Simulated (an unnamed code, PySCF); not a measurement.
System: SbBr, charge 0, multiplicity 3. 
Geometry from a B3LYP-D3(BJ)/def2-TZVP (unnamed code) optimisation:
```xyz
2

Sb     0.0000     0.0000    -1.0242
Br     0.0000     0.0000     1.4924
```
Charge 0, spin multiplicity 3.

Wanted: vertical ionisation energy (to the doublet state of charge +1; each state is the SCF solution reached for its spin), in eV. Frozen core in correlated methods unless marked; unrestricted references for open shells; no spin-orbit coupling. The frozen core is the preceding noble-gas configuration, with the filled d and f shells of earlier blocks. In def2 rows, elements after Kr have scalar-relativistic effective core potentials. Basis-set limits of correlation are two-point, X^-3; Hartree-Fock from the larger set.

```json
[
 {"level": "SVWN5/def2-TZVPD", "program": "unnamed code", "vertical ionisation energy (eV)": "8.48", "minus last row": "-0.13"},
 {"level": "r2SCAN/def2-TZVPD", "program": "unnamed code", "vertical ionisation energy (eV)": "8.61", "minus last row": "0.00"},
 {"level": "B3LYP/def2-TZVPD", "program": "unnamed code", "vertical ionisation energy (eV)": "8.48", "minus last row": "-0.13"},
 {"level": "PBE0/def2-TZVPD", "program": "unnamed code", "vertical ionisation energy (eV)": "8.59", "minus last row": "-0.02"},
 {"level": "BHLYP/def2-TZVPD", "program": "unnamed code", "vertical ionisation energy (eV)": "8.58", "minus last row": "-0.03"},
 {"level": "wB97X-V/def2-TZVPD", "program": "unnamed code", "vertical ionisation energy (eV)": "8.57", "minus last row": "-0.04"},
 {"level": "CCSD/def2-TZVPPD", "program": "unnamed code", "vertical ionisation energy (eV)": "8.55", "minus last row": "-0.06"},
 {"level": "CCSD/CBS(def2-TZVPPD,def2-QZVPPD)", "program": "unnamed code", "vertical ionisation energy (eV)": "8.65", "minus last row": "0.04"},
 {"level": "CCSD(T)/def2-QZVPPD", "program": "unnamed code", "vertical ionisation energy (eV)": "8.55", "minus last row": "-0.06"},
 {"level": "CCSD(T)/CBS(def2-TZVPPD,def2-QZVPPD)", "program": "unnamed code", "vertical ionisation energy (eV)": "8.61", "minus last row": "0.00"}
]
```

For comparison, minus the highest occupied orbital energy (PySCF): 6.94 eV at MN15/def2-TZVPD, 9.05 eV at HF/def2-TZVPD, 5.03 eV at BLYP/def2-TZVPD.
